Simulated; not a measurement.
```yaml
crystal:
  periodic: [false, false, false]
  atoms:
    - {symbol: C, position_ang: [-4.738106, 1.236342, 0.207344]}
    - {symbol: C, position_ang: [-4.256926, 0.663833, -0.974142]}
    - {symbol: C, position_ang: [-3.109110, -0.133159, -0.950179]}
    - {symbol: C, position_ang: [-2.423894, -0.372702, 0.251762]}
    - {symbol: C, position_ang: [-1.157225, -1.188544, 0.266672]}
    - {symbol: C, position_ang: [0.068673, -0.314547, 0.038537]}
    - {symbol: O, position_ang: [1.206797, -1.155413, 0.068737]}
    - {symbol: C, position_ang: [2.433015, -0.601612, -0.111536]}
    - {symbol: C, position_ang: [3.520946, -1.491274, -0.069528]}
    - {symbol: C, position_ang: [4.817585, -1.015160, -0.243619]}
    - {symbol: C, position_ang: [5.052953, 0.349352, -0.461904]}
    - {symbol: C, position_ang: [3.969694, 1.227924, -0.503217]}
    - {symbol: C, position_ang: [2.658409, 0.766960, -0.329215]}
    - {symbol: C, position_ang: [-2.913597, 0.213732, 1.429840]}
    - {symbol: C, position_ang: [-4.061105, 1.011270, 1.409944]}
    - {symbol: H, position_ang: [-5.639876, 1.855617, 0.191241]}
    - {symbol: H, position_ang: [-4.783987, 0.830906, -1.918457]}
    - {symbol: H, position_ang: [-2.742889, -0.589517, -1.876606]}
    - {symbol: H, position_ang: [-1.181653, -1.962545, -0.517947]}
    - {symbol: H, position_ang: [-1.037759, -1.707072, 1.232156]}
    - {symbol: H, position_ang: [0.138846, 0.463411, 0.824290]}
    - {symbol: H, position_ang: [-0.004875, 0.205541, -0.936994]}
    - {symbol: H, position_ang: [3.315975, -2.551369, 0.101719]}
    - {symbol: H, position_ang: [5.656177, -1.717478, -0.209397]}
    - {symbol: H, position_ang: [6.072274, 0.720520, -0.598301]}
    - {symbol: H, position_ang: [4.137485, 2.296228, -0.671765]}
    - {symbol: H, position_ang: [1.829045, 1.475744, -0.365563]}
    - {symbol: H, position_ang: [-2.393077, 0.030983, 2.376564]}
    - {symbol: H, position_ang: [-4.433804, 1.452059, 2.339583]}
basis:
  gaussian: {orbitals: def2-TZVP}
magnetization: {spin_polarized: true, initial_magnetization: 2}
hamiltonian: {xc: pbe0, dispersion: d4}
scf: {omitted_lower_state_checks: [starts]}
output: {orbitals: {seedname: orbitals}}
```

```sh
$ dft run in.yaml --threads 4 --pin off --events-out ev --progress --plain --max-ram 6963MiB
```

Question: Does this run fit into the memory that it is given?

Answer: No. It has 549 basis functions, and the program plans for 9 GiB where 7 GiB are given.

Timing: the PBE0-D4/def2-TZVP single point behind this (29 atoms in its input) lasted 27 s of wall time on 4 threads of Intel Xeon at 2.5 GHz. The host was shared with other jobs. The program was a development build.
